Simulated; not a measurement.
Results of a calculation; reference values are marked as such.
Task: Lv, configuration [Rn] 5f14 6d10 7s2 7p4 (a chosen configuration; the ground configuration is not known). Level of theory: scalar-relativistic Kohn-Sham, exchange-only LDA, spin-polarised, spherical densities, point nucleus; open shells are filled with parallel spins first (spin-orbit coupling, left out, can overturn this in heavy ions) (a radial shooting solver on a logarithmic mesh with Libxc functionals). Some entries of the table are withheld. Estimate them.

| orbital | occ. | eigenvalue (eV) | <r> (bohr) | r(max) (bohr) |
|---|---|---|---|---|
| 1s up | 1 | -214473.7 | 0.009005 | 0.004637 |
| 1s down | 1 | -214473.6 | 0.009005 | 0.004637 |
| 2s up | 1 | -44530.44 | 0.03801 | 0.03148 |
| 2s down | 1 | -44530.43 | 0.03801 | 0.03148 |
| 2p up | 3 | -32093.10 | 0.03968 | 0.03034 |
| 2p down | 3 | -32093.09 | 0.03968 | 0.03034 |
| 3s up | 1 | -12032.59 | 0.1001 | 0.09225 |
| 3s down | 1 | -12032.58 | 0.1001 | 0.09225 |
| 3p up | 3 | -8742.394 | 0.1119 | 0.1030 |
| 3p down | 3 | -8742.384 | 0.1119 | 0.1030 |
| 3d up | 5 | -6979.808 | 0.1037 | 0.08574 |
| 3d down | 5 | -6979.800 | 0.1037 | 0.08574 |
| 4s up | 1 | -3506.140 | 0.2136 | 0.2052 |
| 4s down | 1 | -3506.128 | 0.2136 | 0.2052 |
| 4p up | 3 | -2447.678 | 0.2449 | 0.2349 |
| 4p down | 3 | -2447.665 | 0.2449 | 0.2349 |
| 4d up | 5 | -1778.783 | 0.2532 | 0.2381 |
| 4d down | 5 | -1778.769 | 0.2532 | 0.2381 |
| 4f up | 7 | -1176.330 | 0.2394 | 0.1997 |
| 4f down | 7 | -1176.318 | 0.2394 | 0.1997 |
| 5s up | 1 | -950.3929 | 0.4186 | 0.4071 |
| 5s down | 1 | -950.3708 | 0.4186 | 0.4071 |
| 5p up | 3 | -594.9120 | 0.4929 | 0.4751 |
| 5p down | 3 | -594.8885 | 0.4929 | 0.4751 |
| 5d up | 5 | -347.5772 | 0.5534 | 0.5215 |
| 5d down | 5 | -347.5475 | 0.5534 | 0.5215 |
| 6s up | 1 | -193.3276 | 0.8348 | 0.7940 |
| 6s down | 1 | -193.2691 | 0.8348 | 0.7940 |
| 5f up | 7 | -123.9670 | 0.6407 | 0.5665 |
| 5f down | 7 | -123.9283 | 0.6407 | 0.5665 |
| 6p up | 3 | (1) | 1.051 | (2) |
| 6p down | 3 | (3) | 1.050 | (4) |
| 6d up | 5 | -25.1947 | 1.415 | 1.217 |
| 6d down | 5 | -24.8996 | 1.404 | 1.215 |
| 7s up | 1 | -21.3791 | 1.952 | 1.729 |
| 7s down | 1 | -20.5397 | 1.929 | 1.717 |
| 7p up | 3 | -4.9313 | 3.073 | 2.523 |
| 7p down | 1 | -3.5810 | 3.133 | 2.494 |

Result: 
(1) 6p up eigenvalue (eV): -92.9980
(2) 6p up r(max) (bohr): 0.9736
(3) 6p down eigenvalue (eV): -92.9244
(4) 6p down r(max) (bohr): 0.9737

Timing: the calculation behind this took 0.59 s (wall time) on one thread (processor not recorded).
